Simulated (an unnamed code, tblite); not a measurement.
Cost and result up the ladder for (Me2Ga-mu-TeMe)2 (C6H18Ga2Te2) (28 atoms). The state is a singlet with charge 0. Geometry: PBE0-D4/def2-SVP.

```xyz
28

Ga    0.677   -1.585   -0.732
C     1.557   -1.193   -2.459
C     0.527   -3.344    0.156
Te    1.702    0.085    1.166
C     2.119    1.786   -0.108
Ga   -0.970    0.507    1.519
C    -1.314    2.454    1.464
C    -1.511   -0.759    2.937
Te   -1.849   -0.572   -0.822
C    -1.353    1.139   -2.049
H     1.127   -1.834   -3.246
H     1.430   -0.146   -2.773
H     2.636   -1.404   -2.396
H     1.528   -3.761    0.350
H    -0.006   -3.276    1.117
H    -0.020   -4.052   -0.487
H     3.087    2.201    0.198
H     2.170    1.454   -1.152
H     1.333    2.539    0.022
H    -2.395    2.640    1.568
H    -0.797    2.958    2.296
H    -0.983    2.918    0.523
H    -1.195   -1.789    2.712
H    -1.064   -0.467    3.901
H    -2.606   -0.756    3.052
H    -1.291    0.810   -3.093
H    -2.147    1.888   -1.935
H    -0.392    1.558   -1.728
```

The unnamed code on 4 threads of Arm Neoverse V2 on a shared host; xTB runs through tblite. Times are rough, summed over both states, and most runs start from the orbitals of an earlier one. PBE0-D4/def2-SVP serves as the yardstick here, not as an exact answer. The other state is a doublet.

In the def2 sets Te takes a core potential; there is no spin–orbit coupling. The xTB rows come from tblite. HOMO above LUMO, or a gap near zero within one spin, warns that the state may not be the lowest or that an electron is smeared out.

Raw xTB energies of ions are shifted by several eV.

```csv
level,functions,vertical IE (eV),difference from PBE0-D4/def2-SVP (eV),remarks
GFN2-xTB,78,12.14,4.25,–
PBE-D4/def2-SVP,290,7.48,-0.41,gap within one spin near zero (+1 doublet)
PBE0-D4/def2-SVP,290,7.89,0.00,–
GFN1-xTB,96,12.54,4.65,–
```

Task: Estimate how long each takes.

Result: PBE-D4/def2-SVP 26 s; PBE0-D4/def2-SVP 1.7 min. On shared hardware such times vary by a factor of up to 3.

Wall time of the runs with 28 atoms in the input: PBE-D4/def2-SVP single point in the unnamed code (2 runs), 7.5 to 18 s each on 4 threads; PBE0-D4/def2-SVP single point in the unnamed code (2 runs), 15 to 88 s each on 4 threads. They ran on Arm Neoverse V2. Each time covers all that its run computed. The machines were shared with other jobs. The unnamed code was a development build.
